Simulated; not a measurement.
Species: the seaborgium ion Sg13+. Configuration: [Hg] 5f7 6p5.75 6f0.25 (fractional occupations, a model configuration). Calculated with a radial shooting solver on a logarithmic mesh with Libxc functionals: Dirac Kohn-Sham, PBE, spin-unpolarised, spherical densities, finite nucleus; open shells fill j = l - 1/2 first; Fermi nuclear charge, rms radius 5.97 fm (estimated from 0.836 A^(1/3) + 0.57 fm).

Normalised radial functions P(r) = r R(r) (large component), r in bohr:

r	5d5/2	6p3/2
0.0009887	0.0000	0.0029
0.001547	0.0001	0.0064
0.002403	0.0004	0.0137
0.003761	0.0014	0.0290
0.005839	0.0046	0.0580
0.00914	0.0152	0.1097
0.01419	0.0456	0.1828
0.02221	0.1266	0.2493
0.03449	0.2958	0.2159
0.05398	0.5392	-0.0265
0.08382	0.5915	-0.3242
0.1312	0.0056	-0.1332
0.2037	-0.8147	0.4394
0.3188	-0.2819	0.0280
0.495	1.2195	-0.6728
0.7748	1.2220	0.4010
1.203	0.3335	1.1348
1.883	0.0201	0.3987
2.924	0.0002	0.0241
4.576	0.0000	0.0001

5d5/2: eigenvalue -433.33 eV, 2 radial nodes at r = 0.132, 0.346 bohr, <r> = 0.652 bohr, 90 % of the charge inside 0.936 bohr. 6p3/2: eigenvalue -239.10 eV, 4 radial nodes at r = 0.0521, 0.145, 0.323, 0.689 bohr, <r> = 1.18 bohr, 90 % of the charge inside 1.64 bohr.

The calculation behind this needed 0.23 s of wall time on one thread (processor not recorded).
